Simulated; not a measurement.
```yaml
crystal:
  periodic: [false, false, false]
  atoms:
    - {symbol: Si, position_ang: [0.168350, -0.074965, 0.275546]}
    - {symbol: C, position_ang: [0.224842, 0.151020, 2.145653]}
    - {symbol: C, position_ang: [0.267800, 1.608574, 2.631456]}
    - {symbol: H, position_ang: [1.089609, -0.425679, 2.544276]}
    - {symbol: H, position_ang: [-0.681774, -0.359125, 2.541071]}
    - {symbol: H, position_ang: [0.221246, 1.675388, 3.738253]}
    - {symbol: H, position_ang: [1.195619, 2.125398, 2.310383]}
    - {symbol: H, position_ang: [-0.583236, 2.185727, 2.217892]}
    - {symbol: C, position_ang: [1.832414, 0.107040, -0.606113]}
    - {symbol: C, position_ang: [2.494984, 1.485698, -0.463834]}
    - {symbol: H, position_ang: [1.653569, -0.130950, -1.678749]}
    - {symbol: H, position_ang: [2.514772, -0.693211, -0.241297]}
    - {symbol: H, position_ang: [3.421512, 1.567589, -1.069433]}
    - {symbol: H, position_ang: [1.812524, 2.298976, -0.786563]}
    - {symbol: H, position_ang: [2.774602, 1.699532, 0.588406]}
    - {symbol: O, position_ang: [-0.922083, 1.076344, -0.275999]}
    - {symbol: C, position_ang: [-1.340964, 1.192874, -1.631271]}
    - {symbol: C, position_ang: [-2.458295, 2.218726, -1.723399]}
    - {symbol: H, position_ang: [-0.483860, 1.504186, -2.277231]}
    - {symbol: H, position_ang: [-1.689355, 0.204607, -2.012069]}
    - {symbol: H, position_ang: [-2.801045, 2.336627, -2.771517]}
    - {symbol: H, position_ang: [-3.322877, 1.906400, -1.103685]}
    - {symbol: H, position_ang: [-2.112489, 3.205648, -1.354348]}
    - {symbol: O, position_ang: [-0.501635, -1.570374, -0.134026]}
    - {symbol: C, position_ang: [0.077357, -2.838638, 0.122488]}
    - {symbol: C, position_ang: [-0.864803, -3.931062, -0.358101]}
    - {symbol: H, position_ang: [1.064218, -2.935903, -0.393275]}
    - {symbol: H, position_ang: [0.278238, -2.967180, 1.214522]}
    - {symbol: H, position_ang: [-0.436206, -4.936212, -0.168654]}
    - {symbol: H, position_ang: [-1.839311, -3.858754, 0.165357]}
    - {symbol: H, position_ang: [-1.053734, -3.828292, -1.445719]}
basis:
  gaussian: {orbitals: def2-mTZVPP}
hamiltonian: {xc: {name: B2GP-PLYP}}
```

```sh
$ dft run in.yaml --threads 2 --pin off --events-out ev --progress --plain --max-ram 31744MiB --backend cuda --devices 0, --max-vram 18GiB
```

Output, abridged:

```
Functional definition: B2GP-PLYP
3051 factors; integrals over basis functions are off by at most 1.3e-3 eV
mean field evaluation 1: about -20549.7914 eV, gradient 7.5e1 eV
mean field evaluation 2: about -20549.7975 eV, gradient 7.5e1 eV
mean field evaluation 4: about -20561.2657 eV, gradient 8.1e0 eV
mean field evaluation 8: about -20561.3841 eV, gradient 3.2e-1 eV
mean field evaluation 16: about -20561.3844 eV, gradient 1.1e-4 eV
mean field -20561.38440278 eV, -755.6169397951 hartree, gradient 2.9e-6 eV, S^2 0.000000; 0 other end points of the search recorded, 0 dependent functions left out
15 core orbitals not correlated: weight in the atoms' cores, before any rotation towards them, 1.000 or more for the frozen orbitals, at most 0.000 for the correlated occupied ones
reference -20561.38460103 eV, -755.6169470809 hartree; 34, 34 occupied and 278, 278 virtual orbitals, 3051 factors
second order -54.32146030 eV of doubles, -0.00000000 eV of singles
Total energy: -20580.94032674 eV, -756.3356067453 hartree
```

It took 6 s on 2 threads of AMD EPYC 7R13 on a shared host and a share (18 GiB) of an NVIDIA H100 80GB HBM3, peak host memory 1.6 GiB.

Correlated methods freeze 15 core orbitals.
